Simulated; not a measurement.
Reaction (ligand exchange at the In–Cl bond): `C[O][In]([SH])[Cl]` + CH₃OH → `C[O][In]([SH])[O]C` + HCl

Isolated molecules relaxed with PBE0-D4/def2-TZVP; ΔE leaves out vibrations. CCSD(T)/CBS adds triple-zeta CCSD(T) − MP2 to the extrapolated MP2 energy (def2 sets, frozen cores). This one scheme is used for every species. Functionals use def2-TZVPP. B3LYP here is the variant with VWN-RPA as its local correlation; programs differ in this. def2 core potentials past Kr. For In outer-core shells are correlated without core-valence functions, which leaves a few kJ/mol of doubt a bond. Each species was taken in one conformer, which may not be the lowest.

```csv
level,ΔE (kcal/mol),difference from CCSD(T)/CBS
LDA (SPW92),22.9,0.0
revPBE-D4,22.3,-0.6
r2SCAN-D4,23.8,0.9
B97M-V,24.3,1.4
r2SCANh-D4,24.6,1.7
BHLYP-D4,25.9,3.0
ωB97X-V,24.0,1.1
B2PLYP,23.7,0.8
PBE0,25.6,2.7
B3LYP,24.4,1.5
r2SCAN0,25.9,3.0
LC-ωPBE,24.2,1.3
CCSD(T)/def2-SVP,23.1,0.2
SCS-MP2/def2-TZVPP,23.0,0.1
CCSD(T)/def2-TZVPP,22.7,-0.2
SCS-MP2/def2-QZVPP,23.1,0.2
CCSD(T)/CBS,22.9,0
```

Largest T1 diagnostic among the species: 0.016.

From BLYP to BHLYP (50 % exact exchange), in def2-TZVPP and without D4, ΔE moves by +3.7 kcal/mol. The D4 term adds −0.8 kcal/mol with B3LYP and −0.5 kcal/mol with PBE0; it sums over pairs of atoms, weighted by their polarisabilities, and B3LYP, whose exchange is more repulsive, gets the larger term.

CCSD(T)/CBS has its own doubt, a few kJ/mol and more with outer-core shells, so smaller differences from it don't rank the levels.

Wall times of runs on species here (2 to 13 atoms): CCSD(T)/def2-SVP single point (4 runs), 0.1 to 8 s each on 2 to 4 threads, plus one NVIDIA H100 GPU for one of the runs; PBE0-D4/def2-TZVP vibrational analysis (4 runs), 1.5 s to 2.9 min each on 2 to 4 threads, plus one NVIDIA H100 GPU for one of the runs. They ran on AMD EPYC 7R13 or Arm Neoverse V2 (where recorded). Some hosts and some GPUs were shared, and the program was a development build.
